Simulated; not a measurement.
Ionisation ladder of magnesium, from Mg I to Mg VIII. Each ion is in the ground configuration listed by NIST, and IE = E(next ion) - E(this ion). Method: non-relativistic Kohn-Sham, PBE, spin-polarised, spherical densities, point nucleus; open shells are filled with parallel spins first; computed with a radial shooting solver on a logarithmic mesh with Libxc functionals.

| species | configuration | E (hartree) | IE, Delta-SCF (eV) | -e(HOMO) (eV) | HOMO | <r> HOMO (bohr) | IE, NIST (eV) | kind | error (eV) |
|---|---|---|---|---|---|---|---|---|---|
| Mg I | [Ne] 3s2 | -199.95512 | 7.612 | 4.699 | 3s | 3.16 | 7.646 | exp. | -0.034 |
| Mg II | [Ne] 3s1 | -199.67537 | 15.337 | 11.899 | 3s up | 2.77 | 15.035 | exp. | +0.302 |
| Mg III | [Ne] | -199.11174 | 80.495 | 66.718 | 2p | 0.684 | 80.144 | exp. | +0.352 |
| Mg IV | [He] 2s2 2p5 | -196.15359 | 109.69 | 94.707 | 2p down | 0.646 | 109.27 | semi-emp. | +0.4 |
| Mg V | [He] 2s2 2p4 | -192.12243 | 140.87 | 125.02 | 2p down | 0.614 | 141.33 | semi-emp. | -0.5 |
| Mg VI | [He] 2s2 2p3 | -186.94538 | 187.36 | 168.76 | 2p up | 0.570 | 186.8 | semi-emp. | +0.6 |
| Mg VII | [He] 2s2 2p2 | -180.05988 | 225.91 | 206.32 | 2p up | 0.545 | 225.0 | semi-emp. | +0.9 |
| Mg VIII | [He] 2s2 2p1 | -171.75798 | 265.94 | 245.75 | 2p up | 0.523 | 265.92 | semi-emp. | 0.0 |

Reference values: NIST Atomic Spectra Database (exp. = measured, semi-emp. = semi-empirical, theory = theoretical value adopted there). The ionisation energy per charge of the ion left behind rises most, in proportion, at Mg III ([Ne]), from 7.669 to 26.832 eV. Against the entries that are not theoretical the mean signed error is +0.3 % and the largest +2.0 %. Open shells are spherical and high-spin; term and fine-structure splittings are not resolved.

Run times: 9 timed runs behind this needed 0.05 to 2.6 s of wall time each (median 0.06 s), on one thread (processor not recorded).
